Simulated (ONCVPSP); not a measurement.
bismuth: ONCV pseudisation with PBE, fully relativistic reference atom.

```json
{
  "Element": "Bi (Z = 83)",
  "Generator": "ONCVPSP 4.0.1",
  "Type": "optimised norm-conserving Vanderbilt (ONCV)",
  "Functional": "PBE",
  "Relativity": "fully relativistic",
  "Frozen core": "[Kr] 4d10 4f14 5s2",
  "Valence charge": "21",
  "Reference configuration": "5p6 5d10 6s2 6p2 (charge +1)",
  "Partial waves": "6s: rc 1.00 bohr, ncon 3, nbas 6, qcut 6.5 1/bohr, 2 projectors, debl 3.6 Ha; 5p+6p: rc 1.60 bohr, ncon 4, nbas 6, qcut 8.7 1/bohr, 2 projectors; 5d: rc 1.45 bohr, ncon 4, nbas 8, qcut 9.3 1/bohr, 2 projectors, debl 0.9 Ha",
  "Local potential": "polynomial inside 0.70 bohr (lpopt 5, dvloc0 1 Ha)",
  "Core correction": "Teter function, fcfact 1.5, rcfact 1.35"
}
```

Open shells are filled in proportion to 2j + 1.

All-electron outer shells of the reference configuration (PBE, scalar-relativistic, ld1.x):

```json
{"shell": "5s", "level (eV)": "-165.93", "outermost node (bohr)": "0.44", "outermost maximum (bohr)": "0.77"}
{"shell": "4f", "level (eV)": "-160.75", "outermost node (bohr)": "–", "outermost maximum (bohr)": "0.34"}
{"shell": "5p", "level (eV)": "-104.00", "outermost node (bohr)": "0.48", "outermost maximum (bohr)": "0.86"}
{"shell": "5d", "level (eV)": "-35.19", "outermost node (bohr)": "0.51", "outermost maximum (bohr)": "1.03"}
{"shell": "6s", "level (eV)": "-22.11", "outermost node (bohr)": "0.98", "outermost maximum (bohr)": "1.86"}
{"shell": "6p", "level (eV)": "-11.44", "outermost node (bohr)": "1.14", "outermost maximum (bohr)": "2.35"}
```

**Question.** Does the generator finish with these settings?

**Answer.** No. ONCVPSP 4.0.1 stopped with "test_data: must have ncon+3 <= nbas <= ncon+5, l= 1": the input breaks a rule of the program on the basis size: nbas must lie between ncon + 3 and ncon + 5.

The ONCVPSP run behind this lasted 0.01 s of wall time on one thread (processor not recorded).
